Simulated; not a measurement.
Candidate structures and what became of them. CH6F2Si2, drawn as FC[Si@H](F)[SiH3]. Multiplicity 1 throughout.

Start A:

```xyz
11

F     -0.9933     0.5728     2.5761
C     -0.8824     0.7219     1.2070
Si     0.3452    -0.5167     0.5409
F      1.8499    -0.2605     1.2574
Si     0.5227    -0.2737    -1.6719
H     -0.5342     1.7491     0.9737
H     -1.8718     0.5508     0.7354
H     -0.1189    -1.8779     0.8466
H      0.9867     1.0873    -1.9793
H      1.4870    -1.2537    -2.1931
H     -0.7909    -0.4994    -2.2927
```
Charge 0, spin multiplicity 1.

Method: PBE0/def2-TZVP, restricted.

```
                                                            start  first stationary point  final structure  point group; torsions F1-C2-Si3-Si5, F4-Si3-Si5-H9 (°)  ΔE (kcal/mol)
-  --------------------------------------------------------------  ----------------------  ---------------  ------------------------------------------------------  -------------
A  torsions set: F1-C2-Si3-Si5 = 180 deg, F4-Si3-Si5-H9 = -60 deg                 minimum       same bonds                                            C1; 172, -64            0.5
B    torsions set: F1-C2-Si3-Si5 = 180 deg, F4-Si3-Si5-H9 = 0 deg                 minimum       same bonds                                             C1; 172, 57            0.5
C    torsions set: F1-C2-Si3-Si5 = 0 deg, F4-Si3-Si5-H9 = -60 deg                 minimum       same bonds                                            C1; -45, -57            0.0
D                             force-field geometry of the drawing                 minimum       same bonds                                             C1; -45, 64            0.0
E    torsions set: F1-C2-Si3-Si5 = -60 deg, F4-Si3-Si5-H9 = 0 deg                 minimum       same bonds                                            C1; -45, -57            0.0
F  torsions set: F1-C2-Si3-Si5 = 120 deg, F4-Si3-Si5-H9 = 120 deg                 minimum       same bonds                                            C1; 172, 176            0.5
```

ΔE is the electronic energy of the final structure above the lowest one found. Bonds are judged by distance (1.2 times the sum of covalent radii, 1.32 for bridging hydrogen, 1.5 where pieces are held stiffly; atoms across a flat four-ring of two O, N, S or halogen bridges, and doubly bridged s-block atoms, are not joined). A few starts can't show that the lowest structure is among them.
